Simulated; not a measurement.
Computed with an electronic-structure code on PBE0-D4/def2-TZVP structures; ΔE is electronic, products minus reactants. CCSD(T)/CBS adds triple-zeta CCSD(T) − MP2 to the extrapolated MP2 energy (def2 sets, frozen cores). This one scheme is used for every species. Functionals use def2-TZVPP. B3LYP here is the variant with VWN-RPA as its local correlation; programs differ in this. One conformer a species, not always the lowest.

Consider the ligand exchange at a B–C bond: `BC[SiH2]S[SiH3]` + `[OH][AlH][OH]` → `B[O][AlH][OH]` + `C[SiH2]S[SiH3]`.

CCSD(T)/CBS gives -123.7 kJ/mol.

**Question.** Another level gave -131.9 kJ/mol. Which?
A. ωB97M-V/def2-TZVPP
B. B3LYP-D4/def2-TZVPP
C. B3LYP/def2-TZVPP
D. HF/def2-TZVPP

**Answer.** B. B3LYP-D4 -131.9, ωB97M-V -124.2, B3LYP -143.7, HF/def2-TZVPP -159.9 kJ/mol.

Largest T1 diagnostic among the species: 0.014.

In def2-TZVPP, CCSD(T) changes the Hartree–Fock value by +33.6 kJ/mol (the triples alone add +4.5 kJ/mol) and MP2 changes it by +37.1 kJ/mol. The D4 term adds +11.7 kJ/mol with B3LYP and +6.3 kJ/mol with PBE0; it sums over pairs of atoms, weighted by their polarisabilities, and B3LYP, whose exchange is more repulsive, gets the larger term.

CCSD(T)/CBS has its own doubt, a few kJ/mol and more with outer-core shells, so smaller differences from it don't rank the levels.

Wall-clock times of runs on species here (6 to 14 atoms): PBE0-D4/def2-TZVPP single point (4 runs), 0.45 to 6 s each; PBE0-D4/def2-TZVP vibrational analysis (3 runs), 11 s to 2.4 min each. They ran on 2 to 4 threads of various AMD EPYC, Arm Neoverse and Intel Xeon processors. The hosts were shared, and the program was a development build.
